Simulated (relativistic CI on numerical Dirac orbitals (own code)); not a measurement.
Computed by Dirac-Coulomb-Breit CI, orbitals from a KLI potential per configuration, QED by a radiative potential, unscaled Slater integrals (own radial code, finite nucleus).

The strongest absorption lines from the ground level of an ion, among the configurations computed and to levels below about 408 eV (vacuum wavelength in nm, gf): 3.0601 (0.0004), 3.0627 (0.0011), 3.0657 (0.00055), 3.0796 (0.00045), 3.0822 (0.00031), 3.0960 (0.0049), 3.1259 (0.00051), 3.5471 (2.9).

Problem. Which ion is it?
A. At²⁶⁺
B. Pa³⁰⁺
C. Pa³²⁺
D. Bk³⁸⁺

Solution. C. Pa³²⁺ has 59 electrons and the ground level 4s2 4p6 4d10 4f13 2F°_7/2; the strongest line goes to 4s2 4p6 4d9 4f14 2D_5/2. The pattern of lines fixes the number of electrons, and along that sequence the line energies rise steadily with the charge (about as its square where n changes within one kind of shell, about linearly where n is kept but much faster in heavy ions where fine structure, which grows about as Z⁴, sets the gap, and irregularly where shells cross), which fixes Z. Configurations outside the model, such as inner-shell arrays, can give stronger lines. At this charge energies of transitions that change n are usually good to better than 1 %, and those within a shell (Δn = 0) to a few per cent.

LS names give the leading component of a level, which can be under half, so a name can repeat, a term be missing and a line seem to break the LS rules.

The calculation behind this needed 3.1 s of wall time on one thread (processor not recorded).
